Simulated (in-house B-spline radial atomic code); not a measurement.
Spin-orbit splittings of orbital energies (j = l + 1/2 less j = l - 1/2) and ratios of mean radii (lower j over upper j) along the 98-electron series, configuration [Rn] 5f12. Computed with an all-electron radial atomic-structure program (B-spline basis): Dirac-Hartree-Fock, average of the configuration, finite nuclei.

For ions that NIST doesn't list, the configuration is carried over from the isoelectronic series.

```tsv
ion	Z	splitting of 5p (eV)	radius ratio of 5p	splitting of 5f (eV)	radius ratio of 5f	splitting of 5d (eV)	radius ratio of 5d
Fm2+	100	97.809	0.88287	2.1571	0.96367	14.957	0.96351
Md3+	101	104.68	0.88042	2.4088	0.9701	15.944	0.96319
No4+	102	112.01	0.878	2.6979	0.9735	17.012	0.96292
Lr5+	103	119.83	0.87558	3.0147	0.9756	18.156	0.9627
Rf6+	104	128.16	0.87314	3.3559	0.97701	19.372	0.96248
Db7+	105	137.02	0.87068	3.7204	0.97801	20.661	0.96227
Sg8+	106	146.46	0.86818	4.1079	0.97874	22.023	0.96205
Bh9+	107	156.49	0.86563	4.5186	0.97929	23.46	0.96182
Hs10+	108	167.16	0.86302	4.9527	0.9797	24.972	0.96158
Mt11+	109	178.5	0.86035	5.4108	0.98001	26.561	0.96133
Ds12+	110	190.54	0.85761	5.8934	0.98024	28.23	0.96106
Rg13+	111	203.34	0.85478	6.4011	0.9804	29.979	0.96078
Cn14+	112	216.94	0.85188	6.9347	0.98052	31.811	0.96048
Fl16+	114	246.73	0.84579	8.0818	0.98063	35.731	0.95984
Mc17+	115	263.03	0.8426	8.6968	0.98064	37.824	0.95949
Lv18+	116	280.35	0.8393	9.3405	0.98063	40.008	0.95914
Ts19+	117	298.75	0.83589	10.013	0.98059	42.286	0.95876
Og20+	118	318.3	0.83237	10.717	0.98053	44.66	0.95838
```

(1) With what power of Z does the column «splitting of 5d (eV)» change over this range?

Results:

(1) A fit of the logarithm of its size against log Z from Z = 100 to 118 has slope 6.64. An unscreened hydrogenic electron would give 4 at low Z; screening makes the apparent power larger near the neutral end, and relativity raises it again at high Z.

Timing: 18 timed runs behind this took 1 to 2.3 s of wall time each (median 1.7 s), on one thread (processor not recorded).
